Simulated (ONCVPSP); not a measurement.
argon (Ar): ONCV pseudisation with PBE, scalar-relativistic reference atom.

The input file (ONCVPSP 4.0.1):

```
# ATOM AND REFERENCE CONFIGURATION
# atsym  z   nc   nv     iexc    psfile
  Ar 18.00    1    4        4      upf
#
#   n    l    f
    1    0    2.00
    2    0    2.00
    2    1    6.00
    3    0    2.00
    3    1    4.00
#
# PSEUDOPOTENTIAL AND OPTIMIZATION
# lmax
    2
#
#   l,   rc,      ep,       ncon, nbas, qcut
    0    0.80    0.00    4    8   13.50
    1    0.70    0.00    4    8   17.80
    2    0.65    0.38    5    8   15.70
#
# LOCAL POTENTIAL
# lloc, lpopt,  rc(5),   dvloc0
    4    5    0.50    0.00
#
# VANDERBILT-KLEINMAN-BYLANDER PROJECTORs
# l, nproj, debl
    0    2    1.60
    1    2    3.30
    2    2    3.30
#
# MODEL CORE CHARGE
# icmod, fcfact, rcfact
    3    5.75    1.25
#
# LOG DERIVATIVE ANALYSIS
# epsh1, epsh2, depsh
  -12.00    5.00    0.04
#
# OUTPUT GRID
# rlmax, drl
    6.00    0.01
#
# TEST CONFIGURATIONS
# ncnf
    4
# nvcnf
#   n    l    f
    4
    2    0    2.00
    2    1    6.00
    3    0    2.00
    3    1    6.00
#
    4
    2    0    2.00
    2    1    6.00
    3    0    2.00
    3    1    5.00
#
    4
    2    0    2.00
    2    1    6.00
    3    0    2.00
    3    1    3.00
#
    4
    2    0    1.00
    2    1    6.00
    3    0    2.00
    3    1    6.00
#
```

Command:

```bash
oncvpsp.x < Ar.dat > Ar.out
```

Resulting log (shortened: citation, most of the input echo, consistency checks and plot data are left out):

```
ONCVPSP  (Optimized Norm-Conservinng Vanderbilt PSeudopotential)
scalar-relativistic version 4.0.1

#   n    l    f        energy (Ha)
    1    0    2.00    -1.1580565E+02
    2    0    2.00    -1.2017491E+01
    2    1    6.00    -9.5551106E+00
    3    0    2.00    -1.8577485E+00
    3    1    4.00    -1.3017692E+00

Reference configufation results
  iterations    22
  all-electron total energy (Ha)   -5.27586549D+02

Begin loop to  construct optimized pseudo wave functions
and semi-local pseudopoentials for all angular momenta

Calculating optimized projector #   1

 for l=   0

    Fraction of norm inside rc  0.969605
    Optimizing pswf for qcut=  13.52 a_B^-1,  ecut=  91.39 Ha
    Residual kinetic energy error=  5.03D-07 Ha

    Energy error per electron        Cutoff
         Ha          eV             Ha
         0.01000     0.27211       48.16
         0.00100     0.02721       60.64
         0.00010     0.00272       71.78
         0.00001     0.00027       80.56

Calculating optimized projector #   2

 for l=   0

    Fraction of norm inside rc  0.107999
    Optimizing pswf for qcut=  13.52 a_B^-1,  ecut=  91.39 Ha
    Residual kinetic energy error=  2.42D-05 Ha

    Energy error per electron        Cutoff
         Ha          eV             Ha
         0.01000     0.27211       39.27
         0.00100     0.02721       51.14
         0.00010     0.00272       61.61
         0.00001     0.00027      208.49

Calculating optimized projector #   1

 for l=   1

    Fraction of norm inside rc  0.941969
    Optimizing pswf for qcut=  17.80 a_B^-1,  ecut= 158.47 Ha
    Residual kinetic energy error=  2.98D-04 Ha

    Energy error per electron        Cutoff
         Ha          eV             Ha
         0.01000     0.27211      127.93
         0.00100     0.02721      146.92
         0.00010     0.00272      281.15
         0.00001     0.00027      452.21

Calculating optimized projector #   2

 for l=   1

    Fraction of norm inside rc  0.060377
    Optimizing pswf for qcut=  17.80 a_B^-1,  ecut= 158.47 Ha
    Residual kinetic energy error=  2.66D-04 Ha

    Energy error per electron        Cutoff
         Ha          eV             Ha
         0.01000     0.27211      118.71
         0.00100     0.02721      144.69
         0.00010     0.00272      212.34
         0.00001     0.00027      501.79

   Wellstate for l =  2  n =  4
     eigenvalue =   0.3800
     asymptotic potential =   0.8800
     half-point radius =  3.1558

   Wellstate for l =  2  n =  5
     eigenvalue =   3.6800
     asymptotic potential =   4.1800
     half-point radius =  2.1529

Calculating optimized projector #   1

 for l=   2

    Fraction of norm inside rc  0.022127
    Optimizing pswf for qcut=  15.70 a_B^-1,  ecut= 123.29 Ha
    Residual kinetic energy error=  1.54D-04 Ha

    Energy error per electron        Cutoff
         Ha          eV             Ha
         0.01000     0.27211       51.05
         0.00100     0.02721       91.03
         0.00010     0.00272      132.93
         0.00001     0.00027      429.75

Calculating optimized projector #   2

 for l=   2

    Fraction of norm inside rc  0.030818
    Optimizing pswf for qcut=  15.70 a_B^-1,  ecut= 123.29 Ha
    Residual kinetic energy error=  3.42D-04 Ha

    Energy error per electron        Cutoff
         Ha          eV             Ha
         0.01000     0.27211       66.25
         0.00100     0.02721      106.64
         0.00010     0.00272      142.55
         0.00001     0.00027      283.31

Construct Vanderbilt / Kleinmman-Bylander projectors

B matrix Hermiticity error, ll=   0
   1   2    2.4851E-03

  Orthonormal projector coefficients  1.5213E+01  2.2287E+00

B matrix Hermiticity error, ll=   1
   1   2    1.6568E-03

  Orthonormal projector coefficients -1.9580E+01 -7.0906E+00

B matrix Hermiticity error, ll=   2
   1   2    5.9738E-05

  Orthonormal projector coefficients -1.0839E+02 -4.5132E+00

Model core correction analysis
  based on d2Exc/dn_idn_j

d2excae - all-electron derivatives

   -1.139541D-01   -1.014470D-01   -8.299506D-03   -5.506508D-03
   -1.014488D-01   -1.141787D-01   -8.468366D-03   -7.765724D-03
   -8.299449D-03   -8.468463D-03   -4.291618D-02   -3.870949D-02
   -5.506582D-03   -7.765953D-03   -3.871004D-02   -3.675019D-02

d2excps - pseudofunction derivatives with no core correction

   -1.170500D-01   -1.057936D-01   -1.003792D-02   -7.145607D-03
   -1.057949D-01   -1.122386D-01   -8.253028D-03   -7.366182D-03
   -1.003947D-02   -8.253080D-03   -4.317478D-02   -3.881752D-02
   -7.146011D-03   -7.366443D-03   -3.881808D-02   -3.672243D-02

rms 2nd derivative error    1.985212E-03

rmatch, rhocmatch    0.1433  281.7001

Teter function model core charge with specified parameters

d2excps - pseudofunction derivatives with core correction

   -1.053948D-01   -1.057005D-01   -8.383832D-03   -7.091135D-03
   -1.056998D-01   -1.132200D-01   -8.200569D-03   -7.438327D-03
   -8.383718D-03   -8.200618D-03   -4.294138D-02   -3.880688D-02
   -7.091267D-03   -7.438608D-03   -3.880744D-02   -3.672742D-02

rms 2nd derivative error    2.689763E-03

Pseudoatom total energy -209.877904

Diagnostic tests using Vanderbilt-Kleinman-Bylander pseudopotentials
  1 or more projectors used as specified by nproj input data

   l    rcore       rmatch      e in        delta e   norm test  slope test

   0   0.8024729   0.8268378 -12.0174907   0.0000602   1.0003614   1.0003092
   0   0.8024729   0.8268378  -1.8577485   0.0000490   1.0000872   1.0000608

   1   0.7035174   0.7248777  -9.5551106  -0.0000461   1.0003324   1.0003505
   1   0.7035174   0.7248777  -1.3017692   0.0000987   1.0001444   1.0001285

   2   0.6508802   0.6706423   0.3800000  -0.0000430   1.0003021   1.0003021
   2   0.6508802   0.6706423   3.6800000  -0.0001203   1.0004363   1.0004363

 Testing for bound ghosts
   n   l    E NL Schr. Eq   E Basis Diag.   E Cutoff

   1   0      -12.017431      -12.017429    410.48
   2   0       -1.857700       -1.718526    410.48

   2   1       -9.555157       -9.555116    613.87
   3   1       -1.301671       -0.862585    613.87

   3   2       -0.541352        0.276260    807.45

 Testing for highly-localized positive-energy ghosts
       l    <radius>/rc     E Basis Diag.   E Cutoff

Test configuration 0

   n   l     f        eae           eps        diff
   1   0  2.0000 -115.80565027
   2   0  2.0000  -12.01749069  -12.01743050    6.02D-05
   2   1  6.0000   -9.55511059   -9.55515670   -4.61D-05
   3   0  2.0000   -1.85774851   -1.85769955    4.90D-05
   3   1  4.0000   -1.30176920   -1.30167052    9.87D-05

    Total energies and differences
      AE_ref= -5.27586549D+02  AE_tst= -5.27586549D+02  dif=  0.00D+00
      PS_ref= -2.09877904D+02  PS_tst= -2.09877904D+02  dif= -1.42D-13
      PSP excitation error=  1.42D-13

Test configuration 1

   n   l     f        eae           eps        diff
   1   0  2.0000 -114.67099515
   2   0  2.0000  -10.91419966  -10.91449733   -2.98D-04
   2   1  6.0000   -8.44815295   -8.45220751   -4.05D-03
   3   0  2.0000   -0.89252841   -0.89237328    1.55D-04
   3   1  6.0000   -0.37741368   -0.37742364   -9.96D-06

    Total energies and differences
      AE_ref= -5.27586549D+02  AE_tst= -5.29229852D+02  dif= -1.64D+00
      PS_ref= -2.09877904D+02  PS_tst= -2.11521331D+02  dif= -1.64D+00
      PSP excitation error=  1.24D-04

Test configuration 2

   n   l     f        eae           eps        diff
   1   0  2.0000 -115.19253220
   2   0  2.0000  -11.42489004  -11.42499319   -1.03D-04
   2   1  6.0000   -8.96013816   -8.96271873   -2.58D-03
   3   0  2.0000   -1.34860532   -1.34850314    1.02D-04
   3   1  5.0000   -0.81286123   -0.81285969    1.54D-06

    Total energies and differences
      AE_ref= -5.27586549D+02  AE_tst= -5.28639754D+02  dif= -1.05D+00
      PS_ref= -2.09877904D+02  PS_tst= -2.10931164D+02  dif= -1.05D+00
      PSP excitation error=  5.43D-05

Test configuration 3

   n   l     f        eae           eps        diff
   1   0  2.0000 -116.50221513
   2   0  2.0000  -12.68245507  -12.68225071    2.04D-04
   2   1  6.0000  -10.22367197  -10.21995961    3.71D-03
   3   0  2.0000   -2.41023363   -2.41021058    2.30D-05
   3   1  3.0000   -1.83522280   -1.83487786    3.45D-04

    Total energies and differences
      AE_ref= -5.27586549D+02  AE_tst= -5.26021619D+02  dif=  1.56D+00
      PS_ref= -2.09877904D+02  PS_tst= -2.08313052D+02  dif=  1.56D+00
      PSP excitation error=  7.69D-05

Test configuration 4

   n   l     f        eae           eps        diff
   1   0  2.0000 -116.50627593
   2   0  1.0000  -12.23812985  -12.30625437   -6.81D-02
   2   1  6.0000   -9.83877406   -9.84800863   -9.23D-03
   3   0  2.0000   -1.46099917   -1.46548219   -4.48D-03
   3   1  6.0000   -0.90222250   -0.90212416    9.83D-05

    Total energies and differences
      AE_ref= -5.27586549D+02  AE_tst= -5.17665226D+02  dif=  9.92D+00
      PS_ref= -2.09877904D+02  PS_tst= -1.99922266D+02  dif=  9.96D+00
      PSP excitation error= -3.43D-02
```

The run took about 3.8 s on one core of a shared server CPU.
